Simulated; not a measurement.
Values are calculated unless marked as measured or tabulated.
Task: These are the eigenvalues of the occupied orbitals of an atom or ion with whole-number occupations (eV). Level of theory: scalar-relativistic Kohn-Sham, LB94 model potential, spin-polarised, spherical densities, finite nucleus; Fermi nuclear charge, rms radius of each element as measured or else 0.836 A^(1/3) + 0.57 fm (a radial shooting solver on a logarithmic mesh with Libxc functionals).

orbital  eigenvalue
1s down   -118702.0
1s up     -118701.9
2s up     -24192.74
2s down   -24191.45
2p up     -20528.93
2p down   -20527.95
3s up     -7884.351
3s down   -7883.137
3p up     -6861.093
3p down   -6860.023
3d up     -5987.000
3d down   -5984.431
4s up     -3530.917
4s down   -3524.972
4p up     -3164.265
4p down   -3157.892
4d up     -2820.399
4d down   -2814.467

Which element is it, and in what charge state? The configuration may be excited. Open shells, if any, are filled with parallel spins first.

Result: Z = 92, uranium, charge +49: U49+ in [Kr] 4d7. The list shows which subshells hold electrons but not how many an open one holds; the 1s level, -4362.2 hartree, gives Z - s = 93.4 by -(Z - s)^2/2, which with screening and relativity narrows Z to a few neighbours, and the depths of the outer levels then fix element, charge and occupations together.

The calculation behind this took 0.18 s (wall time) on one thread (processor not recorded).
